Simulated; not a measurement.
Program: an electronic-structure code. Geometries: PBE0-D4/def2-TZVP. ΔE: electronic, gas phase. CCSD(T)/CBS adds triple-zeta CCSD(T) − MP2 to the extrapolated MP2 energy (def2 sets, frozen cores). Functionals use def2-TZVPP. One conformer a species, not always the lowest.

Consider the redistribution: `CCBBO` + `N[SiH]([SiH3])Cl` → `CCBB[SiH3]` + `N[SiH](O)Cl`.

```
         level  ΔE (kJ/mol)
     r2SCAN-D4          8.5
        r2SCAN          8.2
  HF/CBS(def2)          3.9
CCSD/CBS(def2)          9.1
```

(1) What does CCSD(T)/CBS give? (Estimate.)

Largest T1 diagnostic among the species: 0.013.

Answers

(1) The program gave: +11.2 kJ/mol. The listed levels differ from it by -2.7, -3.0, -7.3, -2.1 kJ/mol.

From PBE to PBE0 (25 % exact exchange), in def2-TZVPP and without D4, ΔE moves by −4.1 kJ/mol. In def2-TZVPP, CCSD(T) changes the Hartree–Fock value by +8.2 kJ/mol (the triples alone add +2.1 kJ/mol) and MP2 changes it by +6.6 kJ/mol.

CCSD(T)/CBS has its own doubt, a few kJ/mol and more with outer-core shells, so smaller differences from it don't rank the levels.

Wall-clock times of runs on species here (8 to 15 atoms): PBE0-D4/def2-TZVPP single point (4 runs), 2.7 to 5.5 s each; CCSD(T)/def2-TZVPP single point (4 runs), 99 s to 12 min each. They ran on 2 to 4 threads of Arm Neoverse V1 or Arm Neoverse V2 (where recorded). Some hosts were shared, so the times are rough. The program was a development build.
